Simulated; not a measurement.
`BNBNC` + CH₃NH₂ → `BNC` + `CNBN`  (ligand exchange at a B–N bond)

Isolated molecules relaxed with PBE0-D4/def2-TZVP; ΔE leaves out vibrations. CBS: MP2 limit from def2 TZ/QZ plus the TZ coupled-cluster correction, frozen cores. Functionals use def2-TZVPP. B3LYP here is the variant with VWN-RPA as its local correlation; programs differ in this. HSE06 is defined as in plane-wave codes. One conformer a species, not always the lowest.

```tsv
level	ΔE (kcal/mol)	difference from CCSD(T)/CBS
LDA (SPW92)	-11.3	-2.8
PBE-D4	-9.7	-1.2
revPBE-D4	-8.9	-0.4
B3LYP-D4	-9.3	-0.8
r2SCAN0-D4	-9.5	-1.0
ωB97X-V	-9.2	-0.7
ωB97M-V	-9.2	-0.7
B2PLYP	-9.6	-1.1
PBE-QIDH	-9.4	-0.9
PBE0	-10.0	-1.5
HSE06	-10.0	-1.5
CAM-B3LYP	-10.4	-1.9
RPA@PBE/def2-TZVPP	-7.9	0.6
HF/def2-SVP	-9.0	-0.5
CCSD/def2-SVP	-9.2	-0.7
MP2/CBS(def2)	-8.9	-0.4
CCSD(T)/CBS	-8.5	0
```

Largest T1 diagnostic among the species: 0.013.

Leaving LDA and LC-ωPBE aside and taking each functional with its dispersion term where it has one, the values, not all of them listed here, spread over 0.9 kcal/mol, from CAM-B3LYP-D4 to B97M-V. LDA lies −1.0 kcal/mol from PBE without D4. The D4 term adds +0.9 kcal/mol with B3LYP and +0.5 kcal/mol with PBE0; it sums over pairs of atoms, weighted by their polarisabilities, and B3LYP, whose exchange is more repulsive, gets the larger term.

CCSD(T)/CBS has its own doubt, a few kJ/mol and more with outer-core shells, so smaller differences from it don't rank the levels.

Wall times of runs on species here (7 to 13 atoms): revPBE-D4/def2-TZVPP single point (4 runs), 0.75 to 2.8 s each; LC-wPBE/def2-TZVPP single point (3 runs), 0.85 to 3.1 s each; B97M-V/def2-TZVPP single point (4 runs), 2.5 to 13 s each; PBE0-D4/def2-TZVP vibrational analysis (4 runs), 25 s to 2.6 min each. They ran on 2 to 4 threads of various Arm Neoverse and Intel Xeon processors (where recorded). Some hosts were shared, so the times are rough. The program was a development build.
